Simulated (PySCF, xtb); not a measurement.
CH7FOSi2, SMILES O[Si@@H](F)C[SiH3].

GFN2-xTB (xtb) at its own geometry gives an orbital gap of 5.97 eV and a dipole moment of 1.12 D.

Geometry: PBE-D3(BJ)/def2-SVP. The structure was generated by enumeration; whether it is a known compound was not checked. One conformer was computed; it need not be the lowest.

Task: What does PBE/def2-TZVP run with PySCF give? (Estimate from the structure and the level; the computed values follow.)

Result: gap 6.98 eV (levels -7.43 and -0.45 eV), dipole 0.81 D.
